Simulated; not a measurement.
Isomers of C₂H₄ClNOSi, relaxed with PBE0-D4/def2-TZVP; electronic energies, one conformer each and not always the lowest. Functionals use def2-TZVPP; CBS adds triple-zeta CCSD(T) − MP2 to the MP2 limit of def2-TZVPP and def2-QZVPP.

Q: Order them by energy at frozen-core CCSD(T)/CBS, lowest first. (Estimate.)
A. `CO[SiH](Cl)C#N`
B. `C[Si](O)(Cl)C#N`
C. `C[SiH](Cl)N=C=O`

A: B (0.0 kcal/mol), C (9.9 kcal/mol), A (26.8 kcal/mol).

Q: How do MP2/CBS(def2), PBE0-D4, HF/CBS(def2), B2PLYP place them (kcal/mol, against `C[Si](O)(Cl)C#N`)? (Estimate.)

A: The calculation gave: 
```tsv
isomer	MP2/CBS(def2)	PBE0-D4	HF/CBS(def2)	B2PLYP
`CO[SiH](Cl)C#N`	28.4	27.2	22.9	25.7
`C[SiH](Cl)N=C=O`	9.5	0.1	5.6	4.8
```

Wall times of runs on species here: CCSD(T)/def2-TZVPP single point (3 runs), 3.7 to 3.8 min each. They ran on 4 threads of Arm Neoverse V1 or Arm Neoverse V2 (where recorded). Some shared hosts; development build.
